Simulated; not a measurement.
All-electron atom: Si11+ in [He] 2s1.

All-electron calculation, Dirac Kohn-Sham, LDA (Slater exchange, Perdew-Wang correlation), spin-unpolarised, spherical densities, finite nucleus; Fermi nuclear charge, rms radius 3.1224 fm. Program: a radial shooting solver on a logarithmic mesh with Libxc functionals.

Energy parts (hartree):
| part | energy |
|---|---|
| total | -205.93677 |
| kinetic | 206.80001 |
| electron-nucleus | -427.47751 |
| Hartree | 23.33350 |
| exchange-correlation | -8.59276 |

Orbitals (lengths in bohr, moments of r in powers of bohr; <r^-3> diverges for s and p1/2):
| orbital | occ. | eigenvalue (hartree) | <r^2> | <r^-3> | small-component weight |
|---|---|---|---|---|---|
| 1s1/2 | 2 | -83.54204 | 0.01640 | - | 2.48e-03 |
| 2s1/2 | 1 | -18.31283 | 0.2588 | - | 5.27e-04 |

The highest occupied level is 2s1/2 at -498.32 eV. The density falls to 0.001 e/bohr^3 at r = 1.19 bohr. Summed over all electrons, <r^2> = 0.2916 bohr^2, which gives a Langevin (diamagnetic) susceptibility term of -0.231 x 10^-6 cm^3/mol. The electron density at the nucleus is 1873 e/bohr^3.

The calculation behind this took 0.02 s on one thread (processor not recorded).
